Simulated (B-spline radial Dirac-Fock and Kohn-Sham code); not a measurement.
# Magnetic form factor of the 3d shell of Md⁸²⁺

System: mendelevium as Md⁸²⁺ in the configuration [Ar] 3d1.

Calculated with a radial finite-basis atomic code, using Dirac-Fock densities. ⟨j_K⟩ is the integral of the 3d radial density with the spherical Bessel function j_K(4πsr), s = sin θ/λ.

| s (Å⁻¹) | ⟨j0⟩ | ⟨j2⟩ | ⟨j4⟩ |
| --- | --- | --- | --- |
| 0 | 1.0000 | 0.0000 | 0.0000 |
| 0.04 | 0.9998 | 0.0001 | 0.0000 |
| 0.05 | 0.9997 | 0.0001 | 0.0000 |
| 0.06 | 0.9996 | 0.0002 | 0.0000 |
| 0.08 | 0.9993 | 0.0003 | 0.0000 |
| 0.1 | 0.9989 | 0.0004 | 0.0000 |
| 0.12 | 0.9984 | 0.0006 | 0.0000 |
| 0.16 | 0.9972 | 0.0011 | 0.0000 |
| 0.2 | 0.9956 | 0.0017 | 0.0000 |
| 0.26 | 0.9926 | 0.0029 | 0.0000 |
| 0.33 | 0.9882 | 0.0047 | 0.0000 |
| 0.42 | 0.9809 | 0.0076 | 0.0000 |
| 0.53 | 0.9698 | 0.0120 | 0.0001 |
| 0.68 | 0.9507 | 0.0195 | 0.0002 |
| 0.86 | 0.9224 | 0.0305 | 0.0004 |
| 1.1 | 0.8761 | 0.0482 | 0.0010 |
| 1.4 | 0.8071 | 0.0737 | 0.0025 |

Radial moments of the shell: ⟨r²⟩ = 0.01482, ⟨r⁴⟩ = 0.0003654, ⟨r⁶⟩ = 1.350e-05 in powers of bohr.
